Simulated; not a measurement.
Cn, configuration [Rn] 5f14 6d10 7s2 (a chosen configuration; the ground configuration is not known). Calculated with a radial shooting solver on a logarithmic mesh with Libxc functionals: scalar-relativistic Kohn-Sham, B86b exchange with PBE correlation, spin-unpolarised, spherical densities, point nucleus.

Normalised radial functions P(r) = r R(r), r in bohr:

r,6s,6p
0.0009719,0.1542,0.0059
0.001131,0.1637,0.0074
0.001328,0.1733,0.0094
0.001546,0.1818,0.0118
0.001814,0.1897,0.0150
0.002112,0.1958,0.0187
0.002478,0.1999,0.0237
0.002885,0.2010,0.0295
0.003359,0.1985,0.0367
0.003941,0.1912,0.0459
0.004588,0.1786,0.0566
0.005385,0.1584,0.0701
0.006268,0.1317,0.0853
0.007298,0.0969,0.1029
0.008564,0.0514,0.1240
0.00997,0.0003,0.1462
0.0117,-0.0603,0.1708
0.01362,-0.1214,0.1940
0.01586,-0.1811,0.2150
0.01861,-0.2356,0.2312
0.02166,-0.2711,0.2372
0.02542,-0.2812,0.2283
0.02959,-0.2559,0.2005
0.03473,-0.1861,0.1467
0.04043,-0.0792,0.0710
0.04707,0.0578,-0.0251
0.05523,0.2113,-0.1376
0.0643,0.3324,-0.2369
0.07546,0.3912,-0.3067
0.08784,0.3475,-0.3134
0.1023,0.1942,-0.2430
0.12,-0.0592,-0.0852
0.1397,-0.3189,0.1161
0.1639,-0.5064,0.3196
0.1909,-0.5088,0.4299
0.224,-0.2837,0.3906
0.2607,0.0937,0.1888
0.3035,0.4901,-0.1223
0.3562,0.7345,-0.4465
0.4147,0.6661,-0.6148
0.4866,0.2641,-0.5425
0.5665,-0.3030,-0.2334
0.6595,-0.8496,0.2179
0.774,-1.2129,0.6913
0.901,-1.2804,1.0059
1.057,-1.1033,1.1226
1.231,-0.8113,1.0407
1.433,-0.5126,0.8367
1.682,-0.2684,0.5790
1.958,-0.1236,0.3595
2.297,-0.0455,0.1900
2.675,-0.0145,0.0905
3.139,-0.0035,0.0353
3.654,-0.0007,0.0122
4.254,-0.0001,0.0035
4.992,0.0000,0.0007
5.811,0.0000,0.0001
6.819,0.0000,0.0000
7.939,0.0000,0.0000

6s: eigenvalue -137.41 eV, 5 radial nodes at r = 0.00998, 0.0443, 0.116, 0.252, 0.524 bohr, <r> = 0.922 bohr, 90 % of the charge inside 1.30 bohr. 6p: eigenvalue -61.029 eV, 4 radial nodes at r = 0.0453, 0.128, 0.287, 0.615 bohr, <r> = 1.17 bohr, 90 % of the charge inside 1.67 bohr.

The calculation behind this took 0.3 s (wall time) on one thread (processor not recorded).
